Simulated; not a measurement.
Program: an electronic-structure code. Geometries: PBE0-D4/def2-TZVP. ΔE: electronic, gas phase. CCSD(T)/CBS is the MP2 limit (def2-TZVPP, def2-QZVPP) plus CCSD(T) − MP2 in def2-TZVPP, frozen cores. This one scheme is used for every species. Functionals use def2-TZVPP. B3LYP here is the variant with VWN-RPA as its local correlation; programs differ in this. One conformer a species, not always the lowest.

Reaction (silylene formation by 1,1-elimination): `C=CC[Si](Cl)(Cl)CC=C` → `Cl[Si]Cl` + `C=CCCC=C`

(1) Is it downhill or uphill in electronic energy at CCSD(T)/CBS, and by how much? (An estimate is asked.)

(2) What do these levels give: PBE-D4, B2PLYP, PBE-QIDH, B3LYP, CCSD(T)/def2-SVP, MP2/def2-QZVPP? (An estimate is asked.)

Largest T1 diagnostic among the species: 0.013.

## Answers

(1) The calculation gave: Uphill: ΔE = +210.1 kJ/mol.

(2) The program gave: PBE-D4 201.2, B2PLYP 190.8, PBE-QIDH 224.6, B3LYP 167.2, CCSD(T)/def2-SVP 187.2, MP2/def2-QZVPP 230.5 kJ/mol.

From PBE to PBE0 (25 % exact exchange), in def2-TZVPP and without D4, ΔE moves by +19.0 kJ/mol. Leaving LDA and LC-ωPBE aside and taking each functional with its dispersion term where it has one, the values, not all of them listed here, spread over 46.7 kJ/mol, from BLYP-D4 to r2SCAN0-D4. LDA lies +40.4 kJ/mol from PBE without D4. At CCSD(T), def2-SVP lies −22.9 kJ/mol from the extrapolated value and def2-TZVPP −4.2 kJ/mol.

Wall-clock times of runs on species here (3 to 19 atoms): PBE0-D4/def2-TZVPP single point (3 runs), 1.2 to 12 s each on 2 to 5 threads, plus one NVIDIA H100 GPU for 2 of the runs; PBE0-D4/def2-TZVP vibrational analysis (2 runs), 7.5 s to 1.7 min each on 2 threads, plus one NVIDIA H100 GPU for one of the runs. The processor was AMD EPYC 7R13 (where recorded). Some hosts and some GPUs were shared with other jobs. The program was a development build.
